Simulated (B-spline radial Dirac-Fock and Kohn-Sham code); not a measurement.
# Compton profile of Th

System: the Th atom, configuration 1s2 2s2 2p6 3s2 3p6 3d10 4s2 4p6 4d10 4f14 5s2 5p6 5d10 6s2 6p6 6d1 7s2 7p1 (an excited configuration).

Model: the impulse approximation on Dirac-Fock densities. Program: a radial atomic solver. pz is in atomic units of momentum; subshell profiles are per electron, for a selection of subshells; open shells are spread over both j values by their weights.

```csv
pz,J total,J 6p3/2,J 7p1/2,J 7p3/2
0,14.96,0.450,1.29,1.45
0.1,14.50,0.450,1.28,1.43
0.14,14.09,0.450,1.24,1.37
0.21,13.15,0.448,1.11,1.17
0.3,11.85,0.443,0.819,0.770
0.44,10.33,0.424,0.364,0.269
0.63,9.230,0.368,0.0800,0.0507
0.92,7.920,0.241,0.0281,0.0315
1.3,6.432,0.0977,0.0212,0.0170
1.9,5.237,0.0254,0.00437,0.00268
2.8,4.059,0.0204,0.00167,0.00170
4,2.888,0.00584,0.000806,0.000511
5.8,2.139,0.00208,0.000158,0.000160
8.4,1.389,0.000942,0.000106,7.43e-05
12,0.7705,0.000208,1.87e-05,1.60e-05
18,0.3670,0.000119,1.20e-05,9.17e-06
25,0.1825,2.06e-05,2.75e-06,1.59e-06
37,0.06990,1.30e-05,< 1e-6,< 1e-6
53,0.02629,5.47e-06,< 1e-6,< 1e-6
77,0.009241,< 1e-6,< 1e-6,< 1e-6
110,0.003246,< 1e-6,< 1e-6,< 1e-6
```

J(0) = 14.96. The 7s1/2 subshell gives the largest part, 23 %.

Mean momentum ⟨p⟩ by subshell (a.u.): 1s1/2 107, 2s1/2 38.0, 2p1/2 49.4, 2p3/2 40.3, 3s1/2 18.9, 3p1/2 22.5, 3p3/2 19.8, 3d3/2 23.8, 3d5/2 22.9, 4s1/2 10.1, 4p1/2 11.3, 4p3/2 10.2, 4d3/2 11.4, 4d5/2 11.1, 4f5/2 12.0, 4f7/2 11.9, 5s1/2 4.91, 5p1/2 5.27, 5p3/2 4.76, 5d3/2 4.78, 5d5/2 4.62, 6s1/2 2.12, 6p1/2 2.15, 6p3/2 1.88, 6d3/2 1.42, 6d5/2 1.37, 7s1/2 0.675, 7p1/2 0.592, 7p3/2 0.523.

Values without a named source are computed, but for edge energies of neutral atoms, which are taken from tables.
